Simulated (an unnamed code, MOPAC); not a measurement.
Process, species as SMILES: B(Cl)(C#C)Cl [dichloro(ethynyl)borane] -> [C]#CB(Cl)Cl + H atom (the C-H bond breaks)

Wanted: bond dissociation energy (enthalpy at 298 K), in kcal/mol. Set-up: non-relativistic; six Cartesian d functions in 6-31G* and its kin unless marked 5d; open shells spin-unrestricted; PM7 with its own dispersion and hydrogen-bond terms; dispersion terms only where a functional's name holds one; spin-orbit terms left out. First-principles rows: single points at B3LYP-D3(BJ) geometries (unnamed code), with unscaled harmonic terms from B3LYP/6-31G* (unnamed code) at its own minima. Semi-empirical rows: MOPAC heats of formation at their own minima for 298 K.

| species | coefficient | E at B3LYP/6-31G* (unnamed code), Eh | E at wB97X-V/def2-TZVPD (unnamed code), Eh | H(298 K) - E, kcal/mol | heat of formation at PM7 (MOPAC), kcal/mol |
|---|---|---|---|---|---|
| C#CB(Cl)Cl | -1 | -1022.08137 | -1021.98309 | 20.06 | -13.33 |
| [C]#CB(Cl)Cl | +1 | -1021.36184 | -1021.25713 | 11.75 | 69.45 |
| H atom | +1 | -0.50027 | -0.50049 | 1.48 | 52.10 |

 1 Eh = 627.5095 kcal/mol.

### Question
Compute it at each level from the table.

### Answer

- B3LYP/6-31G*: the sum of coefficient times E is 0.21926 Eh, or 137.59 kcal/mol; the thermal terms add -6.83. Result: 130.8 kcal/mol.
- wB97X-V/def2-TZVPD: the sum of coefficient times E is 0.22547 Eh, or 141.48 kcal/mol; the thermal terms add -6.83. Result: 134.7 kcal/mol.
- PM7: the sum of coefficient times heat of formation is 134.88 kcal/mol; it needs no thermal term.
